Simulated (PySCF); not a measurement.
One of the candidates below gave these computed data.

All candidates are C6H6N2.

- Dipole: 2.23 D [PBE0/def2-SVPD]
- 1H NMR: chemical shifts (computed TMS as zero) by class: 7.95 (1 H), 7.54 (1 H), 2.46 (1 H), 1.78 (3 H) ppm [GIAO PBE0/pcSseg-1]
- UV, first state: lowest singlet excitation: 5.14 eV (241 nm, f = 0.001) [TDDFT PBE0/def2-SVPD]
- Polarisability: 80.0 au [PBE0/def2-SVPD]
- Triplet: lowest triplet excitation (Tamm–Dancoff): 4.28 eV [TDA PBE0/def2-SVPD]
- Rotational structure: rotational constants A, B, C: 2.459, 1.881, 1.597 GHz [PBE0-D3(BJ)/def2-SVP]
- 13C NMR: chemical shifts (computed TMS as zero) by class: 160.7 (1 C), 119.9 (1 C), 83.3 (1 C), 81.0 (1 C), 57.9 (1 C), 32.8 (1 C) ppm [GIAO PBE0/pcSseg-1]
- NMR, other nuclei: isotropic shieldings of nuclei other than C and H, by class: -131 (1 N), -53 (1 N) ppm [GIAO PBE0/pcSseg-1]

Gas-phase values; electronic properties from PySCF, density fitting. Levels stand in brackets. Isolated species at its PBE0-D3(BJ)/def2-SVP geometry (one conformer only). NMR classes are plain means over equivalent atoms (diastereotopic ones count apart unless rotation or inversion swaps them), as if these changed places fast.

**Question.** Which candidate is it?
A. `C=Nc1ccccn1`
B. `N#CC/C=C/CC#N`
C. `C=C/C=N\C(=C)C#N`
D. `C#C[C@](C)(C#N)N=C`

**Answer.** D. It is `C#C[C@](C)(C#N)N=C`. Numbering: `[CH:1]#[C:2][C@:3]([CH3:4])([C:5]#[N:6])[N:7]=[CH2:8]`. Its formula, C6H6N2, gives 5 degrees of unsaturation: 0 rings and 5 π bonds in the structure found. 6 carbons fall into 6 classes; from least to most shielded: imine carbon [C8] (160.7 ppm), nitrile carbon [C5] (119.9 ppm), alkyne carbon [C2] (83.3 ppm), terminal alkyne carbon [C1] (81.0 ppm), sp3 carbon bound to nitrogen [C3] (57.9 ppm), methyl carbon [C4] (32.8 ppm). Hydrogen classes from least to most shielded: 1 H on an imine carbon, C8 (7.95 ppm), 1 H on an imine carbon, C8 (7.54 ppm), 1 H on a terminal alkyne carbon, C1 (2.46 ppm), 3 H on a methyl carbon, C4 (1.78 ppm, a mean of values up to 1.0 ppm apart in this geometry). The other shieldings belong to: -131 ppm, imine nitrogen [N7]; -53 ppm, nitrile nitrogen [N6]. S1 is mainly HOMO→LUMO (weight 0.93); the largest Löwdin shares of the orbital it empties are 0.53 on the imine nitrogen, 0.14 on the imine carbon, 0.08 on the sp3 carbon bound to nitrogen and 0.06 on a hydrogen on a C=N carbon, of the orbital it fills 0.37 on the imine carbon, 0.33 on the imine nitrogen and 0.06 on each of 2 atoms of one kind (hydrogen on a C=N carbon). The optimised geometry has point group C1 and is an asymmetric top.

The others, at the same levels:
- `C=C/C=N\C(=C)C#N` fails: its computed lowest singlet excitation is 3.81 eV (325 nm, f = 0.064) (against 5.14 eV), static isotropic polarisability is 94.3 au (against 80.0 au) and rotational constant A is 3.481 GHz (against 2.459 GHz).
- `C=Nc1ccccn1` fails: its computed 13C shifts are 163.4 (1 C), 162.6 (1 C), 153.9 (1 C), 143.7 (1 C), 129.7 (1 C), 128.4 (1 C) ppm, 1H shifts are 9.11 (1 H), 8.57 (1 H), 7.85 (1 H), 7.57 (1 H), 7.52 (1 H), 7.15 (1 H) ppm and lowest singlet excitation is 4.19 eV (296 nm, f = 0.016) (against 5.14 eV).
- `N#CC/C=C/CC#N` fails: it has 3 carbon classes against 6; its computed 13C shifts are 134.7 (2 C), 120.7 (2 C), 23.1 (2 C) ppm, 1H shifts are 5.71 (2 H), 2.85 (4 H) ppm and lowest singlet excitation is 7.08 eV (175 nm, f = 0.399) (against 5.14 eV).

Each candidate is one conformer, not necessarily the lowest. Dipoles, sizes and rotational constants follow the conformer. The torsions of the flexible species, by atom-mapped SMILES:
- `[CH:1]#[C:2][C@:3]([CH3:4])([C:5]#[N:6])[N:7]=[CH2:8]`: C2–C3–N7–C8 119°
- `[CH2:1]=[CH:2]/[CH:3]=[N:4]\[C:5](=[CH2:6])[C:7]#[N:8]`: C1–C2–C3–N4 -179°, C3–N4–C5–C6 153°
- `[CH2:1]=[N:2][c:3]1[cH:4][cH:5][cH:6][cH:7][n:8]1`: C1–N2–C3–C4 -168°
- `[N:1]#[C:2][CH2:3]/[CH:4]=[CH:5]/[CH2:6][C:7]#[N:8]`: C2–C3–C4–C5 -119°, C4–C5–C6–C7 120°

Wall-clock times with 14 atoms in the input: PBE0/pcSseg-1 NMR shielding (3 runs), 16 to 35 s each; PBE0-D3(BJ)/def2-SVP geometry optimisation (2 runs), 84 s to 1.8 min each; TDDFT PBE0/def2-SVPD (4 runs), 35 s to 7.6 min each. They ran on one thread (processor not recorded). The times give a sense of scale, and aren't a controlled comparison.
